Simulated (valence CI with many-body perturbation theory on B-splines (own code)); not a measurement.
Values are calculated unless marked as measured or tabulated.
## Hs LXIX: what the settings do

Method: configuration interaction combined with many-body perturbation theory (CI+MBPT): four valence electrons over a frozen Dirac-Fock core [Kr], a basis of 6 s, 6 p, 5 d, 5 f, 1 g functions for each j, with the one-electron correlation potential Σ1, the two-electron term Σ2, the three-electron term Σ3, Breit, model QED; selected CI, second order for the rest, scaled by the run's own slope (own B-spline code, finite nucleus).

The last digits are not significant, and no measured levels were compared; by estimate large intervals hold to a few tenths of a per cent, small ones and those within an open d or f shell to about a per cent. The list stops below the first excitations out of the core. Only levels of the ground parity were solved; by the run's estimate the other parity begins above the list, which can be wrong where configurations are misplaced.

The reference run has the lowest level (4d3/2^4) J=0 and an ionisation energy of 5024.43 eV. Its largest variational space holds 7066 state functions.

Levels are named by their leading jj configuration (3d3/2^4 stands for four electrons in 3d with j = 3/2), which in mixed levels can hold well under half, so a name can repeat and another be missing.

Changed runs:
A. core polarisation of operators on → off
B. Breit term on → off
C. size limit of the variational space 10000 → 3000; second order for the rest on → off
D. cutoff of virtual states (hartree) 23328 → 288 (bad on purpose)

Excitation energies of the reference run in cm⁻¹, and shifts in cm⁻¹:

| Level | Reference | A | B | C | D |
| --- | --- | --- | --- | --- | --- |
| (4d3/2^3 4d5/2) J=1 | 1015060 | 0 | +15999 | +22 | -440 |
| (4d3/2^3 4d5/2) J=4 | 1082470 | 0 | +21018 | +79 | -392 |
| (4d3/2^3 4d5/2) J=2 | 1104280 | 0 | +18117 | +72 | -396 |
| (4d3/2^3 4d5/2) J=3 | 1119040 | 0 | +18534 | +85 | -375 |
| Ionisation energy (eV) | 5024.43 | 0 | +5.69 | +3e-05 | -0.54 |

No effect on these energies: A.

Timing: 5 timed runs behind this needed 16 to 24 s of wall time each (median 22 s), on one thread of Intel Xeon 6975P-C (Granite Rapids). The hosts were shared, so the times are rough.
